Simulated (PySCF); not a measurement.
Here is a job for PySCF.
```python
from pyscf import gto, scf, dft

mol = gto.Mole()
mol.atom = '''
    C     1.171918   -0.138615    0.233356
    C    -0.343595   -0.311089    0.153983
    O    -1.030453    0.589011   -0.500555
    H     1.620847   -0.948775    0.801442
    H     1.595240   -0.123791   -0.768607
    H     1.411591    0.810166    0.708457
    H    -0.766361   -0.421270    1.188289
    H    -0.587636   -1.330189   -0.249177
'''
mol.basis = 'def2-svp'
mol.charge = 0
mol.spin = 1
mol.verbose = 4
mol.build()

mf = dft.UKS(mol)
mf.xc = 'camb3lyp'
mf = mf.density_fit(auxbasis='def2-universal-jkfit')
mf.kernel()
```

**Question.** Estimate the nuclear repulsion energy that DF-CAMB3LYP/def2-SVP (PySCF) returns for this input.

**Answer.** 75.1043 Eh

**Question.** Predict the number of basis functions from DF-CAMB3LYP/def2-SVP.

**Answer.** 67

**Question.** Predict the <S^2> from DF-CAMB3LYP/def2-SVP.

**Answer.** 0.754

**Question.** Estimate the HOMO energy that DF-CAMB3LYP/def2-SVP returns for this input.

**Answer.** -8.78 eV

These values belong to the state on which the SCF converged, which isn't shown to be the lowest.
